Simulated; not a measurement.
Reactions of CH₈FNOSi₂ (`CN([SiH2]O)[SiH2]F`).

Computed with an electronic-structure code on PBE0-D4/def2-TZVP structures; ΔE is electronic, products minus reactants. CBS: MP2 limit from def2 TZ/QZ plus the TZ coupled-cluster correction, frozen cores. This one scheme is used for every species. DFT in def2-TZVPP. One conformer a species, not always the lowest.

```json
{"reaction": "`CN([SiH2]O)[SiH2]F` + `CN[SiH3]` → `CN([SiH3])[SiH2]O` + `CN[SiH2]F`", "PBE-D4 (kJ/mol)": "-3", "CCSD(T)/CBS(def2) (kJ/mol)": "-2"}
{"reaction": "`CN([SiH2]O)[SiH2]F` + `[CH3][AlH][CH3]` → `[CH3][AlH][CH2][SiH2]F` + `CN[SiH2]O`", "PBE-D4 (kJ/mol)": "49", "CCSD(T)/CBS(def2) (kJ/mol)": "56"}
{"reaction": "`CN([SiH2]O)[SiH2]F` + `SS` → `O[SiH2]SS` + `CN[SiH2]F`", "PBE-D4 (kJ/mol)": "-7", "CCSD(T)/CBS(def2) (kJ/mol)": "3"}
{"reaction": "`CN([SiH2]O)[SiH2]F` + `[SiH3]S` → `O[SiH2]S[SiH3]` + `CN[SiH2]F`", "PBE-D4 (kJ/mol)": "-13", "CCSD(T)/CBS(def2) (kJ/mol)": "-3"}
{"reaction": "`CN([SiH2]O)[SiH2]F` + `O[SiH](O)S` → `O[SiH2]S[SiH](O)O` + `CN[SiH2]F`", "PBE-D4 (kJ/mol)": "-21", "CCSD(T)/CBS(def2) (kJ/mol)": "-10"}
{"reaction": "`CN([SiH2]O)[SiH2]F` + BH₃ → `B[SiH2]O` + `CN[SiH2]F`", "PBE-D4 (kJ/mol)": "77", "CCSD(T)/CBS(def2) (kJ/mol)": "98"}
{"reaction": "`CN([SiH2]O)[SiH2]F` + `[AlH2][SH]` → `F[SiH2][S][AlH2]` + `CN[SiH2]O`", "PBE-D4 (kJ/mol)": "0", "CCSD(T)/CBS(def2) (kJ/mol)": "9"}
{"reaction": "`CN([SiH2]O)[SiH2]F` + `S[SiH2]Cl` → `F[SiH2]S[SiH2]Cl` + `CN[SiH2]O`", "PBE-D4 (kJ/mol)": "1", "CCSD(T)/CBS(def2) (kJ/mol)": "10"}
{"reaction": "`CN([SiH2]O)[SiH2]F` + `SS` → `F[SiH2]SS` + `CN[SiH2]O`", "PBE-D4 (kJ/mol)": "5", "CCSD(T)/CBS(def2) (kJ/mol)": "17"}
{"reaction": "`CN([SiH2]O)[SiH2]F` + `N[Si](O)(O)F` → `O[Si](O)(F)N[SiH2]F` + `CN[SiH2]O`", "PBE-D4 (kJ/mol)": "1", "CCSD(T)/CBS(def2) (kJ/mol)": "3"}
```

Largest T1 diagnostic: 0.012, for `O[SiH2]S[SiH](O)O`.

Wall times of runs on species here (4 to 14 atoms): PBE-D4/def2-TZVPP single point (22 runs), 0.65 to 7 s each on 2 to 4 threads, plus one NVIDIA H100 GPU for 4 of the runs; PBE0-D4/def2-TZVP vibrational analysis (16 runs), 3.5 s to 3.2 min each on 2 to 4 threads, plus one NVIDIA H100 GPU for one of the runs. They ran on various AMD EPYC, Arm Neoverse and Intel Xeon processors (where recorded). Some hosts and some GPUs were shared, and the program was a development build.
